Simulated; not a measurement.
A nudged elastic band was laid between two geometries of C4H11NSi (17 atoms, charge 0, multiplicity 1).

Level of theory: RKS PBE0-D4/def2-SVP.

```json
{"movable images": "5", "climbing image": "yes", "spring": "5.0 eV/Å²", "optimiser": "quadratic models (default)", "start path": "IDPP", "force threshold": "0.03 eV/Å", "iteration limit": "54", "end points": "relaxed"}
```

First end point:

```xyz
17
Properties=species:S:1:pos:R:3
C -0.321 -1.909 0.259
C 0.356 -0.762 0.055
C 1.854 -0.757 -0.051
N -0.284 0.480 -0.024
C 0.360 1.567 -0.732
Si -1.925 0.647 0.577
H 0.213 -2.847 0.412
H -1.413 -1.950 0.289
H 2.248 -1.769 0.106
H 2.193 -0.414 -1.041
H 2.305 -0.087 0.699
H -0.268 2.467 -0.675
H 0.515 1.342 -1.803
H 1.339 1.829 -0.296
H -2.023 0.060 1.945
H -2.205 2.113 0.605
H -2.961 -0.009 -0.285
```

Last end point:

```xyz
17
Properties=species:S:1:pos:R:3
C -0.213 -1.909 0.358
C 0.400 -0.723 0.170
C 1.890 -0.595 0.296
N -0.312 0.451 -0.104
C 0.354 1.542 -0.786
Si -2.036 0.512 0.219
H 0.361 -2.785 0.660
H -1.289 -2.044 0.219
H 2.329 -1.556 0.589
H 2.356 -0.288 -0.654
H 2.164 0.160 1.051
H 1.227 1.916 -0.225
H -0.341 2.385 -0.898
H 0.697 1.262 -1.799
H -2.309 0.011 1.597
H -2.428 1.947 0.087
H -2.867 -0.286 -0.739
```

(1) What changes between the two ends?

(2) Give the energies along the band, and the barrier.

(3) What is the geometry of the highest image?

(4) What are the harmonic wavenumbers there?

## Answers

(1) No bond is made or broken. The dihedral Si6–N4–C5–H14 goes from 127 to -111°. The two ends are copies of one structure, up to a mirror image or an exchange of like atoms.

(2) It converged. The highest image is number 3 of 0 to 6, 7.0 kJ/mol above the ends, which have the same energy within 2 meV. A vibrational analysis at the climbing image gives one clearly imaginary mode, 160i cm⁻¹: a first-order saddle point.

```
image  path coordinate (Å)  energy (kJ/mol)  dihedral Si6–N4–C5–H14 (°)
    0                 0.00              0.0                         127
    1                 0.63              1.7                         149
    2                 1.25              5.1                         169
    3                 1.88              7.0                        -172
    4                 2.47              5.4                        -154
    5                 3.07              1.8                        -134
    6                 3.67              0.0                        -111
```

(3) 
```xyz
17
Properties=species:S:1:pos:R:3
C -0.226 -1.920 0.304
C 0.402 -0.738 0.132
C 1.894 -0.639 0.273
N -0.303 0.441 -0.126
C 0.333 1.592 -0.741
Si -2.020 0.519 0.239
H 0.334 -2.804 0.610
H -1.301 -2.044 0.149
H 2.298 -1.590 0.643
H 2.388 -0.428 -0.689
H 2.181 0.161 0.975
H 0.369 2.464 -0.065
H -0.192 1.906 -1.659
H 1.364 1.360 -1.035
H -2.277 -0.012 1.608
H -2.384 1.965 0.153
H -2.878 -0.234 -0.732
```

(4) 160i, 53, 161, 205, 230, 239, 354, 412, 473, 524, 667, 683, 700, 718, 804, 903, 922, 951, 964, 977, 1015, 1049, 1132, 1181, 1221, 1358, 1419, 1422, 1440, 1450, 1466, 1474, 1493, 1710, 2208, 2236, 2250, 3032, 3054, 3099, 3133, 3177, 3181, 3184, 3281 cm⁻¹.

The run took 3.4 min on 2 threads of Arm Neoverse V1, on a shared host, peak memory 0.42 GiB.
